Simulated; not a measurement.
All-electron atom: Db3+ in [Xe] 4f14 5d10 5f14 6s1 6p6 6d2 6f1 (not the ground configuration). All-electron calculation, scalar-relativistic Kohn-Sham, exchange-only LDA, spin-unpolarised, spherical densities, point nucleus. Program: a radial shooting solver on a logarithmic mesh with Libxc functionals.

Unscreened Slater integrals over Kohn-Sham orbitals (eV).

F0(6f,6f): 5.9585
F2(6f,6f): 3.2105
F4(6f,6f): 2.1258
F6(6f,6f): 1.5662
F0(6f,6d): 7.3453
F2(6f,6d): 2.5298
F4(6f,6d): 1.3566
G1(6f,6d): 1.9756
G3(6f,6d): 1.2300
G5(6f,6d): 0.87677
F0(6f,5f): 7.6901
F2(6f,5f): 0.90899
F4(6f,5f): 0.30930
F6(6f,5f): 0.17779
G0(6f,5f): 0.18887
G2(6f,5f): 0.21040
G4(6f,5f): 0.16464
G6(6f,5f): 0.12949
F0(6f,6p): 7.5437
F2(6f,6p): 1.6176
G2(6f,6p): 0.39533
G4(6f,6p): 0.28888
F0(6d,6d): 12.613
F2(6d,6d): 6.8081
F4(6d,6d): 4.5797
F0(6d,5f): 15.590
F2(6d,5f): 4.8370
F4(6d,5f): 2.4702
G1(6d,5f): 2.0434
G3(6d,5f): 1.7080
G5(6d,5f): 1.3400
F0(6d,6p): 14.441
F2(6d,6p): 7.0880
G1(6d,6p): 7.8791
G3(6d,6p): 4.9729
F0(5f,5f): 27.891
F2(5f,5f): 14.036
F4(5f,5f): 9.2595
F6(5f,5f): 6.8384
F0(5f,6p): 20.678
F2(5f,6p): 8.6613
G2(5f,6p): 4.8471
G4(5f,6p): 3.7199
F0(6p,6p): 17.856
F2(6p,6p): 9.8085

Derived for the open shells (J is the average intra-shell exchange parameter used in DFT+U). 6d: Racah B = F2/49 - 5 F4/441 = 0.08702 eV, C = 35 F4/441 = 0.3635 eV, C/B = 4.18, F4/F2 = 0.673, J = (F2 + F4)/14 = 0.8134 eV. 6f: F4/F2 = 0.662, F6/F2 = 0.488, J = (286 F2 + 195 F4 + 250 F6)/6435 = 0.2680 eV.

Timing: the run behind this took 0.27 s of wall time on one thread (processor not recorded).
